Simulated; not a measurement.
Basis-set series for CH₄ClGaS (`C[S][GaH][Cl]`). Charge 0, multiplicity 1. The geometry is a stationary point of PBE0-D4/def2-TZVP. It is one conformer, not always the lowest.

```tsv
functional	basis	functions	energy (Eh)	HOMO (eV)	LUMO (eV)
PBE0-D4	def2-TZVPP	219	-2823.30269	-7.41	-1.30
PBE0-D4	def2-QZVPP	406	-2823.37402	-7.43	-1.34
ωB97M-V	def2-TZVPP	219	-2823.71318	-9.56	0.42
ωB97M-V	def2-QZVPP	406	-2823.78201	-9.59	0.27
```

Problem. Give the rows for def2-SVP. (Estimate.)

Solution. Computed: 
```json
{"functional": "PBE0-D4", "basis": "def2-SVP", "functions": "102", "energy (Eh)": "-2822.71383", "HOMO (eV)": "-7.33", "LUMO (eV)": "-1.16"}
{"functional": "ωB97M-V", "basis": "def2-SVP", "functions": "102", "energy (Eh)": "-2823.12533", "HOMO (eV)": "-9.44", "LUMO (eV)": "0.60"}
```

Positive LUMOs are unbound and depend on the basis. Scalar relativity is left out up to krypton.

Wall-clock times of runs on this molecule (8 atoms): PBE0-D4/def2-SVP single point, 1.4 s; PBE0-D4/def2-TZVP vibrational analysis, 2.1 min. They ran on 4 threads (processor not recorded). The program was a development build.
